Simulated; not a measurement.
The same path of BrH + FGeH3 (7 atoms, charge 0, multiplicity 1) was run twice with different band settings. Lost on the way: Ge1–H2, Br6–H7. Made: Ge1–Br6, H2–H7.

All numbers below come from RKS PBE-D4/def2-SVP.

Relaxed end points:

```xyz
7
Properties=species:S:1:pos:R:3
Ge 0.396 -0.186 0.006
H 0.782 -0.602 1.443
H 1.591 0.379 -0.797
F -0.724 1.200 0.176
H -0.384 -1.274 -0.765
Br -3.081 -0.103 1.937
H -2.163 0.704 1.152
```

```xyz
7
Properties=species:S:1:pos:R:3
Ge -0.608 0.401 -0.377
H 0.475 -1.296 2.401
H 0.641 1.051 0.255
F -0.869 1.191 -1.922
H -0.556 -1.119 -0.652
Br -2.449 0.860 0.949
H -0.216 -0.971 2.498
```

Common settings: movable images 7; climbing image yes; optimiser quadratic models (default); start path through a guess of the saddle point; force threshold 0.03 eV/Å; iteration limit 60; end points relaxed.

| run | spring |
| --- | --- |
| 1 | 5.0 eV/Å² |
| 2 | 20.0 eV/Å² |

(1) What does each run give, and how far can it be trusted?

Answers

(1) Run 1: converged after 16 iterations, highest image 1.547 eV above the first end. A vibrational analysis at the climbing image gives one clearly imaginary mode, 870i cm⁻¹: a first-order saddle point.
Run 2: converged after 19 iterations, highest image 1.547 eV above the first end. Another band between the same ends (7 images) ends at a top of the same energy, where a vibrational analysis finds 1 clearly imaginary mode.
The orbitals stay closed-shell, which can raise the energy where a bond breaks towards radicals; this wasn't checked here.

Wall times: PBE-D4/def2-SVP relaxation (2 runs, 7 atoms), 7.3 to 17 s each; PBE-D4/def2-SVP vibrational analysis, 22 s; PBE-D4/def2-SVP path search (2 runs, 7 atoms), 99 s to 1.7 min each. They ran on 2 threads of Intel Xeon 6975P-C (Granite Rapids). The times give a sense of scale, and aren't a controlled comparison. The hosts were shared, and the program was a development build.
